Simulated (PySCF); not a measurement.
Question: What does the PBE0-D3(BJ)/def2-SVP structure of `O(CC[C@H]([O])O)C` [radical] look like in three dimensions? (Doublet state.)

Answer: 
Z-matrix in Å and degrees, rows numbered from 1:
```
C 
O   1  1.3957
C   2  1.3958  1  115.03
C   3  1.5234  2  112.47  1   -76.86
C   4  1.5558  3  111.35  2  -176.14
O   5  1.3171  4  108.28  3  -179.82
O   5  1.3979  4  110.37  3    52.43
H   1  1.1080  2  111.67  3   -55.77
H   1  1.1065  2  113.02  3    66.16
H   1  1.0987  2  107.59  3  -174.71
H   3  1.1106  2  110.84  1    46.52
H   3  1.0990  2  107.27  1   163.63
H   4  1.0994  3  112.10  2    63.24
H   4  1.1008  3  109.49  2   -56.89
H   5  1.1229  4  105.74  3   -63.61
H   7  0.9652  5  106.08  4   115.00
```

The 2 C–C bonds span 1.523 Å (C3–C4, drawn single) to 1.556 Å (C4–C5, drawn single), a spread of 0.033 Å. Of the pairs four or more bonds apart, O7···H12 is among the closest relative to their van der Waals radii: 2.49 Å, 92 % of the sum of Bondi's values. The 4 C–O bonds span 1.317 Å (C5–O6, drawn single) to 1.398 Å (C5–O7, drawn single), a spread of 0.081 Å. O2 (oxygen bonded to 2 C) is bent (angle 115.0°).

Computed with PBE0-D3(BJ)/def2-SVP geometry optimisation, gas phase in PySCF 2.14.0.

Point group: C1 (no symmetry element, even within 0.4 Å). No PBE0-D3(BJ)/def2-SVP frequencies stand behind this structure, so it isn't proved a minimum. ⟨S²⟩ = 0.755 (exact for a doublet: 0.75). Torsions: C1–O2–C3–C4 -77°, O2–C3–C4–C5 -176°, C3–C4–C5–O6 180°, C4–C5–O7–H 115°.

On an Arm Neoverse V1 with one thread (shared host), this took 2.0 min of wall time. This is the geometry optimisation.

One conformer stands for the species.
